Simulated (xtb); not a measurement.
xtb input (GFN2-xTB):

```bash
xtb mol.xyz --gfn 2 --ohess tight --chrg 0 --uhf 1
```
mol.xyz:
```
3

Li     0.02333822     0.03971741    -1.45594829
H      0.01984938    -0.03023419     0.24317386
H      0.01136245     0.02844341     1.25304267
```

Output:

```
           -------------------------------------------------
          |                Calculation Setup                |
           -------------------------------------------------

molecular fragmentation (1/2 indicates fragments):
112
# atoms in fragment 1/2:     2     1
 fragment masses (1/2) :        7.95        1.01
CMA distance (Bohr)    :   4.712
constraining FC (au)   :  0.0500

           -------------------------------------------------
          |                 G F N 2 - x T B                 |
           -------------------------------------------------

        Reference                      10.1021/acs.jctc.8b01176
      * Hamiltonian:
        H0-scaling (s, p, d)           1.850000    2.230000    2.230000
        zeta-weighting                 0.500000
      * Dispersion:
        s8                             2.700000
        a1                             0.520000
        a2                             5.000000
        s9                             5.000000
      * Repulsion:
        kExp                           1.500000    1.000000
        rExp                           1.000000
      * Coulomb:
        alpha                          2.000000
        third order                    shell-resolved
        anisotropic                    true
        a3                             3.000000
        a5                             4.000000
        cn-shift                       1.200000
        cn-exp                         4.000000
        max-rad                        5.000000

          ...................................................
          :                      SETUP                      :
          :.................................................:
          :  # basis functions                   6          :
          :  # atomic orbitals                   6          :
          :  # shells                            4          :
          :  # electrons                         3          :
          :  max. iterations                   250          :
          :  Hamiltonian                  GFN2-xTB          :
          :  restarted?                      false          :
          :  GBSA solvation                  false          :
          :  PC potential                    false          :
          :  electronic temp.          300.0000000     K    :
          :  accuracy                    1.0000000          :
          :  -> integral cutoff          0.2500000E+02      :
          :  -> integral neglect         0.1000000E-07      :
          :  -> SCF convergence          0.1000000E-05 Eh   :
          :  -> wf. convergence          0.1000000E-03 e    :
          :  Broyden damping             0.4000000          :
          :  net charge                          0          :
          :  unpaired electrons                  1          :
          ...................................................

[...]
   full:       -0.080       1.322      -0.932       4.116
molecular quadrupole (traceless):
                xx          xy          yy          xz          yz          zz
 q only:        0.432       0.043       0.219       0.060      -1.121      -0.650
  q+dip:       -1.431      -0.125       1.848       0.132      -2.920      -0.418
   full:        0.712       0.073       0.935       0.175      -3.342      -1.647

           -------------------------------------------------
          |                Geometry Summary                 |
           -------------------------------------------------

      molecular mass/u    :        8.9559181
   center of mass at/Å    :       -0.0046988       0.3898341      -0.2524801
  moments of inertia/u·Å² :        0.1710426E+01   0.2514041E+01   0.4224468E+01
rotational constants/cm⁻¹ :        0.9855807E+01   0.6705392E+01   0.3990475E+01
Molecule has the following symmetry elements: (C2) 2*(sigma)
It seems to be the C2v point group

 * 2 selected distances

     #   Z          #   Z                                           value/Å
     1   3 Li       2   1 H                                       1.5303313 (min)
     1   3 Li       3   1 H                                       1.5304210 (max)

 * 1 distinct bonds (by element types)

   Z      Z             #   av. dist./Å        max./Å        min./Å
   1 H    3 Li          2     1.5303761     1.5304210     1.5303313

           -------------------------------------------------
          |               Frequency Printout                |
           -------------------------------------------------
 projected vibrational frequencies (cm⁻¹)
eigval :       -0.00    -0.00     0.00     0.00     0.00     0.00
eigval :      562.30   933.98  1030.85
 reduced masses (amu)
   1:  3.83   2:  4.11   3:  1.83   4:  6.32   5:  1.06   6:  4.56   7:  1.90   8:  1.80
   9:  1.45
 IR intensities (km·mol⁻¹)
   1: 42.09   2:107.62   3: 48.11   4:179.68   5:174.60   6: 36.20   7:146.56   8: 18.38
   9:106.69
 Raman intensities (Ä⁴*amu⁻¹)
   1:  0.00   2:  0.00   3:  0.00   4:  0.00   5:  0.00   6:  0.00   7:  0.00   8:  0.00
   9:  0.00
 output can be read by thermo (or use thermo option).
 writing <g98.out> molden fake output.
 recommended (thermochemical) frequency scaling factor: 1.0
           -------------------------------------------------
          |             Thermodynamic Functions             |
           -------------------------------------------------

c2v symmetry found (for desy threshold:  0.10E+00) used in thermo

          ...................................................
          :                      SETUP                      :
          :.................................................:
          :  # frequencies                           3      :
          :  # imaginary freq.                       0      :
          :  linear?                             false      :
          :  only rotor calc.                    false      :
          :  symmetry                              c2v      :
          :  rotational number                       2      :
          :  scaling factor                  1.0000000      :
          :  rotor cutoff                   50.0000000 cm⁻¹ :
          :  imag. cutoff                  -20.0000000 cm⁻¹ :
          :.................................................:

    mode    ω/cm⁻¹     T·S(HO)/kcal·mol⁻¹    T·S(FR)/kcal·mol⁻¹   T·S(vib)
   ------------------------------------------------------------------------
   ------------------------------------------------------------------------

   temp. (K)  partition function   enthalpy   heat capacity  entropy
                                   cal/mol     cal/K/mol   cal/K/mol   J/K/mol
 298.15  VIB   1.09                  164.472      1.913      0.724
         ROT   163.                  888.752      2.981     13.101
         INT   178.                 1053.225      4.894     13.825
         TR   0.259E+26             1481.254      4.968     32.511
         TOT                        2534.4784     9.8618    46.3359   193.8693

       T/K    H(0)-H(T)+PV         H(T)/Eh          T*S/Eh         G(T)/Eh
   ------------------------------------------------------------------------
    298.15    0.403895E-02    0.979615E-02    0.220157E-01   -0.122195E-01
   ------------------------------------------------------------------------

         :::::::::::::::::::::::::::::::::::::::::::::::::::::
         ::                  THERMODYNAMIC                  ::
         :::::::::::::::::::::::::::::::::::::::::::::::::::::
         :: total free energy          -1.240009308988 Eh   ::
         ::.................................................::
         :: total energy               -1.227789799664 Eh   ::
         :: zero point energy           0.005757206490 Eh   ::
         :: G(RRHO) w/o ZPVE           -0.017976715814 Eh   ::
         :: G(RRHO) contrib.           -0.012219509324 Eh   ::
         :::::::::::::::::::::::::::::::::::::::::::::::::::::

optimized geometry written to: xtbopt.xyz
Note: The following floating-point exceptions are signalling: IEEE_DENORMAL
normal termination of xtb

           -------------------------------------------------
          | TOTAL ENERGY               -1.227789799664 Eh   |
          | TOTAL ENTHALPY             -1.217993644682 Eh   |
          | TOTAL FREE ENERGY          -1.240009308988 Eh   |
          | GRADIENT NORM               0.000011095547 Eh/α |
          | HOMO-LUMO GAP               5.946849447272 eV   |
           -------------------------------------------------

------------------------------------------------------------------------
------------------------------------------------------------------------
 total:
 SCF:
 ANC optimizer:
 analytical hessian:
```
